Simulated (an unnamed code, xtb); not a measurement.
Pulling on the C2–H3 bond in C2H6Mg (SMILES [CH3][Mg][CH3]) (multiplicity 1 held, fragments rigid). Energies count from the point at 1.094 Å.
Geometry at that point (charge 0, multiplicity 1):
| atom | x (Å) | y (Å) | z (Å) |
|---|---|---|---|
| Mg | 0.0000 | 0.0000 | 0.0000 |
| C | 1.6071 | 0.2545 | -1.3170 |
| H | 2.3439 | -0.5484 | -1.2184 |
| H | 2.1334 | 1.1970 | -1.1380 |
| H | 1.2793 | 0.2630 | -2.3609 |
| C | -1.6071 | -0.2545 | 1.3170 |
| H | -2.1822 | -1.1564 | 1.0864 |
| H | -2.3029 | 0.5890 | 1.2764 |
| H | -1.2715 | -0.3442 | 2.3546 |

| level | energy at R = 3.501 Å (kcal/mol) | cost |
|---|---|---|
| GFN2-xTB | 116.47 | - |
| R-HF/def2-SVP | 172.96 | - |
| R-MP2/def2-SVP | 149.95 | - |
| U-MP2/def2-SVP | 107.84 | - |
| R-SCS-MP2/def2-SVP | 143.12 | - |
| U-SCS-MP2/def2-SVP | 108.51 | - |
| R-CCSD/def2-SVP | 119.10 | - |
| U-CCSD/def2-SVP | 107.44 | - |
| R-CCSD(T)/def2-SVP | 91.27 | - |
| U-CCSD(T)/def2-SVP | 108.15 | - |
| CASSCF(2,2)/def2-SVP | 96.50 | - |
| SC-NEVPT2 on CASSCF(2,2)/def2-SVP | 106.40 | ×1 |
| FIC-NEVPT4(SD) on CASSCF(2,2)/def2-SVP | 107.04 | ×1 |
| FIC-MRCISD+Q on CASSCF(2,2)/def2-SVP | 107.22 | ×2 |

The rows run from 91.27 (R-CCSD(T)/def2-SVP) to 172.96 kcal/mol (R-HF/def2-SVP). In def2-SVP the value moves U-MP2 107.84, U-CCSD 107.44, U-CCSD(T) 108.15, a shift of about 0.3 from U-MP2 to U-CCSD(T). With the bond stretched this far, restricted coupled cluster breaks down: R-CCSD (119.10) ends too high and R-CCSD(T) (91.27) too low, against 107.22 from FIC-MRCISD+Q, which is a failure of the method on a closed-shell reference and not the bond's true energy.

R- and RO- levels are restricted; in cc, def2 and unpolarised 6-31G sets they are followed outwards from rest. Unrestricted levels (U-) break spin symmetry where that is lower. Active spaces are followed from a long bond inwards. Levels need not reach the same state.

Correlated levels freeze the cores.

Doubts at one or more of the structures used: a restricted determinant that unrestricted orbitals would lower (R-HF/def2-SVP, R-MP2/def2-SVP, R-SCS-MP2/def2-SVP, R-CCSD/def2-SVP, R-CCSD(T)/def2-SVP); a spin-contaminated determinant (U-MP2/def2-SVP, U-SCS-MP2/def2-SVP, U-CCSD/def2-SVP, U-CCSD(T)/def2-SVP); other coupled-cluster roots lie near (R-CCSD/def2-SVP, R-CCSD(T)/def2-SVP); T1 above 0.05 (R-CCSD/def2-SVP, R-CCSD(T)/def2-SVP).

Codes used: unnamed code; xtb for the GFN methods. Each number belongs to the level named beside it. The GFN methods have no spin term and hold the electronic entropy of 300 K.

Costs are rough ratios of core time to SC-NEVPT2 on CASSCF(2,2)/def2-SVP (about 6 s over the structures, on one shared machine); a dash marks a level with no comparable run of its own.
